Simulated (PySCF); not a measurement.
Cl₂F₄In₂, singlet, geometry from GFN2-xTB (such geometries of metal compounds can be far from the true shape) (all electrons, no relativity). Base run: M06/STO-3G (PySCF).

Input for PySCF:
```python
from pyscf import gto, scf, dft

mol = gto.M(
    atom='''
In    1.72103688   -0.00315518    0.00797254
In   -1.72103688    0.00315518   -0.00797254
Cl    0.00318646    1.75097383    0.00509527
F     2.69797224   -0.55097889    1.60819472
F     2.71475772    0.54105573   -1.58312077
Cl   -0.00318646   -1.75097383   -0.00509527
F    -2.71278729    0.54171008    1.58627158
F    -2.69994268   -0.53178692   -1.61134553
''',
    basis='sto-3g',
    verbose=4,
)

mf = dft.RKS(mol)
mf.xc = 'm06'
mf.kernel()
mf.analyze()
```

The base run was repeated with changes; each row names its change, and settings that it needs were set with it.

| change | ΔE vs base (mEh) | grid points | electrons on the grid | outcome |
|---|---|---|---|---|
| base | 0.000 | 138560 | 167.99989 | converged |
| grids.atom_grid = (150, 974) | 0.796 | 609672 | 168.00001 | converged |
| grids.radi_method = mura_knowles | 0.447 | 128024 | 167.99989 | converged |
| grids.level = 5 | 0.635 | 356264 | 168.00000 | converged |
| grids.level = 4 | 0.699 | 236984 | 168.00003 | converged |
| grids.prune = dft.gen_grid.sg1_prune | - | - | - | input refused |
| grids.becke_scheme = stratmann | 0.093 | 138560 | 167.99997 | converged |
| grids.prune = dft.gen_grid.treutler_prune | -0.003 | 130688 | 167.99989 | converged |
| grids.atom_grid = (99, 590) | 0.905 | 244920 | 168.00003 | converged |
| grids.atom_grid = (50, 194) | -276.6 | 51512 | 167.99729 | converged |
| small_rho_cutoff = 0 | 0.000 | 138560 | 167.99989 | converged |

- grids.prune = dft.gen_grid.sg1_prune: ended with `IndexError: index 49 is out of bounds for axis 0 with size 19`
